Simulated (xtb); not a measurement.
The xtb input:
```
$ xtb mol.xyz --gfn 0 --uhf 1 --etemp 1000 --json

# file mol.xyz
3

B     -0.00000000    -0.00000000    -0.57858715
N      0.00000000     0.00000000     0.65947657
H     -0.00000000    -0.00000000    -1.72340024
```

Task: Predict the partial charges in atom order from GFN0-xTB in xtb.

Result: B1 0.32, N2 -0.45, H3 0.13

Task: What total energy (a free energy at this electronic temperature) does GFN0-xTB give?

Result: -4.7911 Eh
